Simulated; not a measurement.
Trial structure: [Al(Me)2H]+ (intended: bonds 2 Al–C, 1 Al–H, 6 C–H), reference geometry (rough parent molecule geometry).

```xyz
10

Al     0.5501    -0.1344    -0.3526
C     -0.4235    -1.6957     0.4028
H     -0.3402    -2.5826    -0.2377
H     -1.4951    -1.4945     0.5276
H     -0.0548    -2.0000     1.3890
C      0.0606     1.7843    -0.1634
H      0.7006     2.4263    -0.7823
H      0.1524     2.1536     0.8645
H     -0.9744     1.9890    -0.4643
H      1.8243    -0.4459    -1.1836
```
Charge +1, spin multiplicity 2.

Calculation: PBE0/def2-TZVP, unrestricted as run.

After 22 energy evaluations the energy has fallen by 0.84 eV and the intended bonds are there. The end point (Cs): minimum.

Final geometry:
Distances (Å): Al1–C2 2.242, Al1–C6 1.926, Al1–H10 1.565, C2–H3 1.091, C2–H4 1.085, C2–H5 1.091, C6–H7 1.096, C6–H8 1.092, C6–H9 1.093; angles (°): C2–Al1–C6 105.0, C2–Al1–H10 105.2, C6–Al1–H10 149.7, Al1–C2–H3 94.6, Al1–C2–H4 106.1, Al1–C2–H5 94.5, H3–C2–H4 118.3, H3–C2–H5 117.2, H4–C2–H5 118.2, Al1–C6–H7 106.6, Al1–C6–H8 111.4, Al1–C6–H9 111.3, H7–C6–H8 109.2, H7–C6–H9 109.2, H8–C6–H9 109.0.

At the end point <S²> = 0.76. Bonds are judged by distance (1.2 times the sum of covalent radii, 1.32 for bridging hydrogen, 1.5 where pieces are held stiffly; atoms across a flat four-ring of two O, N, S or halogen bridges, and doubly bridged s-block atoms, are not joined).
